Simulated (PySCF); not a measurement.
Order these species by their calculated properties.

Each SMILES stands for a single optimised conformer of the isolated species, non-relativistic unless stated; the electronic structure was computed with PySCF and density fitting.

Dipoles, sizes and rotational constants follow the conformer. The torsions of the flexible species, by atom-mapped SMILES:
- `[CH3:1][Si@H:2]([O:3][CH:4]=[O:5])[C:6]([CH3:7])([CH3:8])[CH3:9]`: C1–Si2–O3–C4 63°, Si2–O3–C4–O5 2°, C1–Si2–C6–C7 -60°
- `[CH3:1][C@@H:2]([F:3])[Si@@H:4]([CH:5]=[O:6])[CH:7]([F:8])[F:9]`: C1–C2–Si4–C5 65°, C2–Si4–C5–O6 -28°, C2–Si4–C7–F8 -69°
- `[CH3:1][O:2][C@@H:3]1[CH2:4][C@@H:5]([C@@H:6]([CH3:7])[OH:8])[SiH2:9]1`: C1–O2–C3–C4 178°, C4–C5–C6–C7 180°, H–O8–C6–C5 -59°
- `[N:1]#[C:2][SiH2:3][Si@H:4]([Cl:5])[N:6]([SiH3:7])[SiH3:8]`: C2–Si3–Si4–Cl5 -165°, Si3–Si4–N6–Si7 -84°
- `[CH3:1][NH:2][SiH2:3][c:4]1[cH:5][cH:6][cH:7][n:8][n:9]1`: C1–N2–Si3–C4 56°, N2–Si3–C4–C5 40°
- `[CH3:1][NH:2][SiH2:3][c:4]1[cH:5][cH:6][n:7][cH:8][n:9]1`: C1–N2–Si3–C4 -179°, N2–Si3–C4–C5 -18°
- `[CH3:1][O:2][C@H:3]([O:4][CH:5]1[CH2:6][CH2:7]1)[SiH2:8][CH3:9]`: C1–O2–C3–O4 -83°, O2–C3–O4–C5 80°, C3–O4–C5–C6 -110°, O2–C3–Si8–C9 59°

**Question.** Rank by smallest rotational constant, highest first (GFN2-xTB).
A. `C[C@@H](F)[Si@@H](C=O)C(F)F`
B. `[Si@@H](C)(OC=O)C(C)(C)C`
C. `N#C[SiH2][Si@H](Cl)N([SiH3])[SiH3]`
D. `CO[C@@H]1C[C@@H]([C@@H](C)O)[SiH2]1`

**Answer.** B (0.773 GHz), A (0.709 GHz), D (0.617 GHz), C (0.454 GHz).

**Question.** Rank by HOMO–LUMO gap, highest first (PBE0/pcSseg-1 at GFN2-xTB geometries).
A. `C[C@@H](F)[Si@@H](C=O)C(F)F`
B. `CN[SiH2]c1cccnn1`
C. `C[C@H]([C@@H]1C[C@H]([SiH2]1)OC)O`
D. `N([SiH3])([Si@H]([SiH2]C#N)Cl)[SiH3]`
E. `C[Si@H](OC=O)C(C)(C)C`

**Answer.** E (8.08 eV), C (6.76 eV), D (6.54 eV), A (5.46 eV), B (5.16 eV).

**Question.** Give the two extremes of that set in kcal/mol.

**Answer.** `CN[SiH2]c1cccnn1`: 119 kcal/mol; `C[Si@H](OC=O)C(C)(C)C`: 186 kcal/mol.

**Question.** Rank by dipole moment, lowest first (PBE0/pcSseg-1 at GFN2-xTB geometries).
A. `N#C[SiH2][Si@H](Cl)N([SiH3])[SiH3]`
B. `CN[SiH2]c1cccnn1`
C. `CO[C@H](OC1CC1)[SiH2]C`
D. `CN[SiH2]c1ccncn1`
E. `C(=O)[Si@H]([C@H](F)C)C(F)F`
F. `C[Si@H](OC=O)C(C)(C)C`
G. `CO[C@@H]1C[C@@H]([C@@H](C)O)[SiH2]1`

**Answer.** E (1.14 D), G (1.62 D), C (1.95 D), F (2.27 D), A (2.78 D), D (3.33 D), B (4.30 D).

**Question.** By how much do the two ends of that ranking differ?

**Answer.** By 3.16 D, between `CN[SiH2]c1cccnn1` and `C[C@@H](F)[Si@@H](C=O)C(F)F`.

**Question.** Rank by HOMO energy, lowest first (PBE0/pcSseg-1 at GFN2-xTB geometries).
A. `CC([Si@H](C)OC=O)(C)C`
B. `n1cnccc1[SiH2]NC`
C. `N#C[SiH2][Si@H](Cl)N([SiH3])[SiH3]`
D. `C[C@@H](F)[Si@@H](C=O)C(F)F`
E. `CO[C@H](OC1CC1)[SiH2]C`
F. `[SiH2]1[C@@H](C[C@H]1OC)[C@@H](C)O`
G. `CN[SiH2]c1cccnn1`

**Answer.** A (-8.00 eV), C (-7.79 eV), D (-7.40 eV), E (-7.09 eV), B (-6.89 eV), F (-6.68 eV), G (-6.51 eV).

**Question.** By how much do the two ends of that ranking differ?

**Answer.** By 1.49 eV, between `CN[SiH2]c1cccnn1` and `C[Si@H](OC=O)C(C)(C)C`.

Timing: 7 timed runs behind this (PBE0/pcSseg-1 NMR shielding; inputs of 16 to 23 atoms) needed 51 s to 1.9 min of wall time each (median 71 s), on one thread of Arm Neoverse N1 or Arm Neoverse V2. The hosts were shared with other jobs, which can slow a run.
